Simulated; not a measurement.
The numbers below are computed, except where a source is named.
The californium ion Cf+, 97 electrons, occupied as [Rn] 5f9 6d1 7s0.5 7p0.5 (fractional occupations, a model configuration). Code: a radial shooting solver on a logarithmic mesh with Libxc functionals. Model: scalar-relativistic Kohn-Sham, r2SCAN, spin-unpolarised, spherical densities, finite nucleus; meta-GGA in the generalised Kohn-Sham scheme; Fermi nuclear charge, rms radius 5.84 fm (estimated from 0.836 A^(1/3) + 0.57 fm).

Unscreened Slater integrals over Kohn-Sham orbitals (eV).

integral     value
F0(7p,7p)   5.1333
F2(7p,7p)   2.8503
F0(7p,6d)   6.0687
F2(7p,6d)   2.3596
G1(7p,6d)   1.6724
G3(7p,6d)   1.1933
F0(7p,7s)   5.7888
G1(7p,7s)   3.1919
F0(7p,5f)   6.5882
F2(7p,5f)  0.94757
G2(7p,5f)  0.23261
G4(7p,5f)  0.20666
F0(6d,6d)   8.9869
F2(6d,6d)   4.5985
F4(6d,6d)   3.0005
F0(6d,7s)   7.7063
G2(6d,7s)   3.0377
F0(6d,5f)   11.442
F2(6d,5f)   3.3943
F4(6d,5f)   1.7389
G1(6d,5f)   1.8400
G3(6d,5f)   1.3738
G5(6d,5f)   1.0326
F0(7s,7s)   7.0155
F0(7s,5f)   8.9066
G3(7s,5f)  0.48191
F0(5f,5f)   21.853
F2(5f,5f)   10.765
F4(5f,5f)   7.0057
F6(5f,5f)   5.1362

Derived for the open shells (J is the average intra-shell exchange parameter used in DFT+U). 5f: F4/F2 = 0.651, F6/F2 = 0.477, J = (286 F2 + 195 F4 + 250 F6)/6435 = 0.8903 eV. 6d: Racah B = F2/49 - 5 F4/441 = 0.05983 eV, C = 35 F4/441 = 0.2381 eV, C/B = 3.98, F4/F2 = 0.653, J = (F2 + F4)/14 = 0.5428 eV. 7p: J = F2/5 = 0.5701 eV.

Run time: the run behind this took 0.28 s on one thread of Arm Neoverse N1. The host was shared with other jobs, which can slow a run.
